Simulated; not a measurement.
## Which is lower?

The two ends of one reaction step of CH9NOSi, closed shell (PBE0-D4/def2-TZVP).

A:

Si1  (0.293, -1.066, -0.433)
O2  (-1.460, 1.783, 0.946)
H3  (1.272, -2.167, -0.682)
H4  (-1.046, -1.559, -0.857)
N5  (0.127, -0.665, 1.259)
H6  (-2.399, 1.610, 1.035)
C7  (0.809, 0.460, -1.357)
H8  (-1.020, 0.940, 1.159)
H9  (0.945, -0.284, 1.716)
H10  (-0.274, -1.376, 1.855)
H11  (0.095, 1.266, -1.176)
H12  (1.799, 0.797, -1.036)
H13  (0.859, 0.262, -2.430)
(Å)

B:

```json
{"atom": "Si1", "x (Å)": "-0.1531", "y (Å)": "-0.8131", "z (Å)": "0.8146"}
{"atom": "O2", "x (Å)": "-1.0010", "y (Å)": "0.5750", "z (Å)": "1.0956"}
{"atom": "H3", "x (Å)": "1.2857", "y (Å)": "-0.5146", "z (Å)": "0.5882"}
{"atom": "H4", "x (Å)": "-0.8206", "y (Å)": "-1.3572", "z (Å)": "-0.3881"}
{"atom": "N5", "x (Å)": "-0.1610", "y (Å)": "-1.9606", "z (Å)": "2.0758"}
{"atom": "H6", "x (Å)": "-0.2905", "y (Å)": "1.6598", "z (Å)": "-1.3922"}
{"atom": "C7", "x (Å)": "0.3926", "y (Å)": "1.5013", "z (Å)": "-2.2262"}
{"atom": "H8", "x (Å)": "-0.7458", "y (Å)": "1.0950", "z (Å)": "1.8591"}
{"atom": "H9", "x (Å)": "0.6126", "y (Å)": "-2.0725", "z (Å)": "2.7069"}
{"atom": "H10", "x (Å)": "-0.9831", "y (Å)": "-2.4525", "z (Å)": "2.3810"}
{"atom": "H11", "x (Å)": "0.2919", "y (Å)": "2.3145", "z (Å)": "-2.9448"}
{"atom": "H12", "x (Å)": "1.4175", "y (Å)": "1.4691", "z (Å)": "-1.8561"}
{"atom": "H13", "x (Å)": "0.1547", "y (Å)": "0.5556", "z (Å)": "-2.7136"}
```

Basis: def2-TZVPP; cores frozen in the correlated methods. B3LYP uses VWN-RPA correlation.

Which structure is lower at CCSD(T), and by how much? (Judge from chemistry; the value comes from the calculation.)

The calculation gives: B, by 0.928 eV (electronic energy, against the other). By their contacts, A is a complex of CH₇NSi ([CH3][SiH2][NH2]) + H₂O and B is a complex of SiNH₅O ([NH2][SiH2][OH]) + CH₄.

All methods give the same order:

```json
{"method": "SPW92", "E(B) − E(A) (eV)": "-0.721"}
{"method": "PBE-D4", "E(B) − E(A) (eV)": "-0.795"}
{"method": "BLYP-D4", "E(B) − E(A) (eV)": "-0.912"}
{"method": "r2SCAN-D4", "E(B) − E(A) (eV)": "-0.922"}
{"method": "B97M-V", "E(B) − E(A) (eV)": "-0.960"}
{"method": "PBE0-D4", "E(B) − E(A) (eV)": "-0.836"}
{"method": "B3LYP-D4", "E(B) − E(A) (eV)": "-0.943"}
{"method": "r2SCAN0-D4", "E(B) − E(A) (eV)": "-0.931"}
{"method": "BHLYP-D4", "E(B) − E(A) (eV)": "-1.007"}
{"method": "CAM-B3LYP-D4", "E(B) − E(A) (eV)": "-0.975"}
{"method": "wB97X-V", "E(B) − E(A) (eV)": "-0.929"}
{"method": "wB97M-V", "E(B) − E(A) (eV)": "-0.924"}
{"method": "B2PLYP", "E(B) − E(A) (eV)": "-0.986"}
{"method": "PBE-QIDH", "E(B) − E(A) (eV)": "-0.905"}
{"method": "RPA on PBE", "E(B) − E(A) (eV)": "-0.932"}
{"method": "HF", "E(B) − E(A) (eV)": "-1.193"}
{"method": "MP2", "E(B) − E(A) (eV)": "-0.938"}
{"method": "CCSD", "E(B) − E(A) (eV)": "-0.962"}
{"method": "CCSD(T)", "E(B) − E(A) (eV)": "-0.928"}
```

No T1 diagnostic of these runs exceeds 0.010.

Labels in which every atom is bracketed show which atoms are joined, not bond orders.

For scale, one of the runs: CCSD(T)/def2-TZVPP, 261 basis functions, launched by `dft run in.yaml --threads 4 --pin off --events-out ev --progress --plain --max-ram 9574MiB`. Hardware: 4 CPU threads of an Arm Neoverse V1, shared host. Wall time 2.6 min; peak host memory 6.2 GiB.
